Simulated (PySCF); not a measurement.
## Finite-field polarisability of Po⁻ (polonium, charge -1)

[Xe] 4f14 5d10 6s2 6p5, 2P determinant. All numbers are calculated (PySCF 2.14, scalar relativity by spin-free X2C-1e, in aug-cc-pVTZ-DK3 (9s8p6d3f, 84 functions)). Frozen: [Xe] 4f14 5d10. Energy changes in a uniform field (μhartree):

```csv
axis,F (au),HF,MP2,CCSD,CCSD(T)
x,0.0016,-94.345,-100.761,-101.008,-102.535
x,0.0032,-377.523,-403.206,-404.212,-410.326
y,0.0014,-97.603,-104.501,-104.730,-106.923
y,0.0028,-390.656,-418.227,-419.193,-427.969
z,0.0014,-97.603,-104.501,-104.730,-106.923
z,0.0028,-390.656,-418.227,-419.193,-427.969
```

Derive α along x at CCSD(T) from the two fields.

With ΔE = −αF²/2 − γF⁴/24, α = −(16 ΔE(F) − ΔE(2F))/(6F²) = 80.09 bohr³.

And the mean polarisability at each level?

HF 90.95, MP2 97.31, CCSD 97.53, CCSD(T) 99.42 bohr³.

The polarisability of an anion needs two sets of diffuse s and p functions; this basis lacks them, so these values show the method and not the converged property.

Spin-orbit coupling, absent here, splits the open shell strongly.
